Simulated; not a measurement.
System: CH$_{2}$N (charge 0, doublet). SMILES: [CH2][N]
Geometry: optimised at B3LYP-D3(BJ)/def2-TZVP.

Property: vertical electron affinity (to the singlet state of charge -1; a negative value means that the extra electron is unbound and the number depends on the basis; each state is the SCF solution reached for its spin; the UHF <S^2> is 0.93 for the doublet (pure: 0.75)), in eV. Conventions: valence correlation only, UHF/UKS for unpaired electrons, spin-orbit terms neglected. No relativistic terms. Rows without aug- sets lack part of the diffuse shells that anions need, so they hang on the basis. CBS marks a two-point X^-3 extrapolation of the correlation energy; Hartree-Fock from the larger set.

```tsv
level	program	vertical electron affinity (eV)
HF/aug-cc-pVDZ	unnamed code	-1.24
HF/def2-SVPD	unnamed code	-1.37
B3LYP/def2-TZVPD	unnamed code	0.31
MP2/aug-cc-pVTZ	unnamed code	0.76
CCSD/def2-TZVPPD	unnamed code	0.06
CCSD(T)/def2-TZVPPD	unnamed code	…
CCSD(T)/CBS(def2-TZVPPD,def2-QZVPPD)	unnamed code	…
```

Question: Fill in the missing entries.

Answer: 
- CCSD(T)/def2-TZVPPD, vertical electron affinity (eV): 0.18
- CCSD(T)/CBS(def2-TZVPPD,def2-QZVPPD), vertical electron affinity (eV): 0.32
